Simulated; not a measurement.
Reaction (ligand exchange at a Ga–C bond): `CB[CH2][GaH2]` + H–F → `[F][GaH2]` + `CBC`

Gas-phase electronic energies from the program, PBE0-D4/def2-TZVP geometries. CBS: MP2 limit from def2 TZ/QZ plus the TZ coupled-cluster correction, frozen cores. This one scheme is used for every species. Functionals use def2-TZVPP. B3LYP here is the variant with VWN-RPA as its local correlation; programs differ in this. For Ga outer-core shells are correlated without core-valence functions, which leaves a few kJ/mol of doubt a bond. Scalar relativity is left out up to krypton. Each species was taken in one conformer, which may not be the lowest.

Problem. Is it downhill or uphill in electronic energy at CCSD(T)/CBS, and by how much? (Best estimate.)

Solution. Computed: Downhill: ΔE = -71.7 kJ/mol.

Problem. What do these levels give: PBE-D4, r2SCAN-D4, B2PLYP, B3LYP, HF/def2-QZVPP, HF/CBS(def2)? (Best estimate.)

Solution. The calculation gave: PBE-D4 -77.6, r2SCAN-D4 -88.0, B2PLYP -91.7, B3LYP -98.1, HF/def2-QZVPP -113.0, HF/CBS(def2) -113.4 kJ/mol.

Largest T1 diagnostic among the species: 0.014.

In def2-TZVPP, CCSD(T) changes the Hartree–Fock value by +34.0 kJ/mol (the triples alone add +4.0 kJ/mol) and MP2 changes it by +37.5 kJ/mol. The D4 term adds +10.9 kJ/mol with B3LYP and +6.0 kJ/mol with PBE0; it sums over pairs of atoms, weighted by their polarisabilities, and B3LYP, whose exchange is more repulsive, gets the larger term.

Wall-clock times of runs on species here (2 to 12 atoms): PBE-D4/def2-TZVPP single point (4 runs), 0.2 to 2.7 s each on 2 to 4 threads; PBE0-D4/def2-TZVP vibrational analysis (3 runs), 1.2 to 88 s each on 2 threads. The processor was Arm Neoverse V1 (where recorded). Some hosts were shared with other jobs. The program was a development build.
